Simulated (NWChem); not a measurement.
AlNH5O2Cl; SMILES of its parts N.[OH][Al]([OH])[Cl]

```xyz
10

Al    -0.0232     0.2896     0.2220
Cl    -0.2762    -1.8505     0.0081
O     -1.4225     1.1065     0.8286
H     -2.1023     0.5830     1.2700
O      1.5606     0.8700     0.6057
H      1.8964     0.7997     1.5069
N      0.0552     0.9109    -1.6992
H     -0.6647     1.6115    -1.8798
H     -0.0659     0.1415    -2.3582
H      0.9720     1.3342    -1.8523
```
Atoms are numbered in this order, from 1.

All runs: NWChem. Structure relaxed at the B3LYP/6-31G* (spherical d) level. Atomic charges in e: unrestrained fits to the electrostatic potential beside Mulliken populations; buried atoms are poorly determined by the fit.

Problem. What does the run give for B3LYP/def2-SVP? Quantities: ESP Al1; Mulliken Al1; ESP Cl2; Mulliken Cl2; ESP O3; Mulliken O3; ESP O5; Mulliken O5; ESP N7; Mulliken N7; relative RMS misfit of the potential (%).

Solution. 
```yaml
ESP Al1: 0.88
Mulliken Al1: 0.70
ESP Cl2: -0.42
Mulliken Cl2: -0.39
ESP O3: -0.77
Mulliken O3: -0.48
ESP O5: -0.80
Mulliken O5: -0.49
ESP N7: -0.38
Mulliken N7: -0.20
relative RMS misfit of the potential (%): 14
```
